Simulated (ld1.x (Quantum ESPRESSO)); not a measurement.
**Building the RRKJ potential for Co (PBEsol, fully relativistic).**

The input file (ld1.x (Quantum ESPRESSO) 7.5):

```
&input
   title='Co', zed=27., rel=2, dft='PBESOL', iswitch=3,
   config='[Ar] 3d7 4s1.5 4p0.5', rel_dist='average',
   nld=5, rlderiv=1.70, eminld=-10.0, emaxld=5.0, deld=0.04
 /
 &inputp
   pseudotype=2, tm=.false., rho0=0.01, lloc=-1, rcloc=1.45,
   nlcc=.true.,
   file_pseudopw='Co.UPF', file_wfcaegen='ae.wfc', file_wfcncgen='nc.wfc', file_beta='beta', file_chi='chi'
 /
3
3S  1  0   2.00   0.00  0.95  0.95  0.0
3P  2  1   6.00   0.00  1.30  1.30  0.0
3D  3  2   7.00   0.00  1.55  1.55  0.0
 &test
   configts(1)='3s2 3p6 3d7 4s1.5 4p0.5'
 /
```

Command:

```bash
ld1.x < Co.in > Co.out
```

Resulting log (shortened: banner, matrices, multipoles, cross overlaps and the repeated all-electron block are left out):

```
[... start of the log left out ...]

      Wfc   3D  rcut= 1.536  Estimated cut-off energy=       99.60 Ry
      This function has    0 nodes for 0 < r <    1.536

      Wfc   3D  rcut= 1.536  Estimated cut-off energy=       99.57 Ry
      This function has    0 nodes for 0 < r <    1.536

     ------------------- End of pseudopotential generation -------------------

     Computing logarithmic derivative in   1.70819

       Warning: n=1, l=0 expected 0 nodes, found 1
       Setting wfc to zero for this iteration
       (This warning will only be printed once per wavefunction)

       Warning: n=2, l=1 expected 0 nodes, found 1
       Setting wfc to zero for this iteration
       (This warning will only be printed once per wavefunction)

       Warning: n=3, l=2 expected 0 nodes, found 1
       Setting wfc to zero for this iteration
       (This warning will only be printed once per wavefunction)

       Warning: n=2, l=0 expected 1 nodes, found 2
       Setting wfc to zero for this iteration
       (This warning will only be printed once per wavefunction)

     [... 2 repeated lines left out ...]
       (This warning will only be printed once per wavefunction)

 %%%%%%%%%%%%%%%%%%%%%%%%%%%%%%%%%%%%%%%%%%%%%%%%%%%%%%%%%%%%%%%%%%%%%%%%%%%%%%
     Error in routine run_pseudo (1):
     Errors in PS-KS equation
 %%%%%%%%%%%%%%%%%%%%%%%%%%%%%%%%%%%%%%%%%%%%%%%%%%%%%%%%%%%%%%%%%%%%%%%%%%%%%%

     stopping ...
```

The run stopped because the pseudo-atom solver did not find the valence states with the expected number of nodes, which is the usual sign of a ghost state.

The run took about 0.68 s on one core of a shared server CPU.
